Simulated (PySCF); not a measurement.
Compound: C3H11NSi2.
SMILES: `N[Si@@H]([SiH3])C1CC1`

A linear-response calculation (PySCF, def2-SVPD basis, gas phase, vertical, core orbitals frozen in the response) gave these numbers; the functional is withheld.

Orbital energies (eV): HOMO-3 -10.85, HOMO-2 -10.22, HOMO-1 -9.39, HOMO -9.30, LUMO 1.70, LUMO+1 2.20, LUMO+2 2.33.

```csv
state,E (eV),f,"main configurations (H = HOMO, L = LUMO)"
S1,6.37,0.013,"H→L (78%), H-1→L (14%)"
S2,6.83,0.043,"H-1→L (73%), H→L (13%)"
S3,7.20,0.033,"H→L+2 (54%), H-1→L+2 (22%)"
S4,7.46,0.042,"H-1→L+2 (55%), H→L+2 (18%)"
S5,7.61,0.021,"H→L+1 (42%), H-2→L (15%), H→L+2 (10%)"
S6,7.68,0.047,"H-1→L+1 (40%), H-2→L (30%), H-1→L+2 (8%)"
```

Triplets (Tamm–Dancoff): T1 6.07 eV, H→L (82%); T2 6.18 eV, H-1→L (76%); T3 6.40 eV, H-1→L+2 (42%), H→L+2 (31%); T4 7.13 eV, H→L+2 (43%), H-1→L+2 (25%).

Vertical ionisation energy by ΔSCF with the same functional: 9.42 eV. Mean static polarisability: 99.4 au.

Question: Which of these was used?
A. HF
B. PBE
C. wB97X-D
D. B3LYP

Answer: C. wB97X-D is range-separated, 22% exact exchange at short range and 100% at long range (ω = 0.2 bohr⁻¹). In this run −ε(HOMO) = 9.30 eV differs from the ΔSCF value by -0.13 eV, and S1 differs from the orbital gap of 10.99 eV by -4.62 eV. The ratio −ε(HOMO)/IP is 0.99. Usual ranges for neutral molecules in this basis: 0.89 to 0.99 with wB97X-D, 0.5 to 0.7 with PBE, 0.67 to 0.83 with B3LYP; Hartree–Fock can't fall below 1, since the ion's relaxation only lowers the ΔSCF value. The other options: PBE, a GGA without exact exchange; HF, time-dependent Hartree–Fock, 100% exact exchange; B3LYP, a global hybrid with 20% exact exchange.

Method used: TDDFT wB97X-D/def2-SVPD, vertical, gas phase, core orbitals frozen in the response (PySCF 2.14.0, density-fitted response routines). Isolated species at its PBE0-D3(BJ)/def2-SVP geometry (one conformer only).

Hardware: one thread of an Arm Neoverse V1, no GPU, on a shared host. Cost: 3.7 min of wall time.

Shape of the structure used: `[NH2:1][Si@@H:2]([SiH3:3])[CH:4]1[CH2:5][CH2:6]1`: N1–Si2–C4–C5 -47°, H–N1–Si2–Si3 27°, H–N1–Si2–Si3 166°.
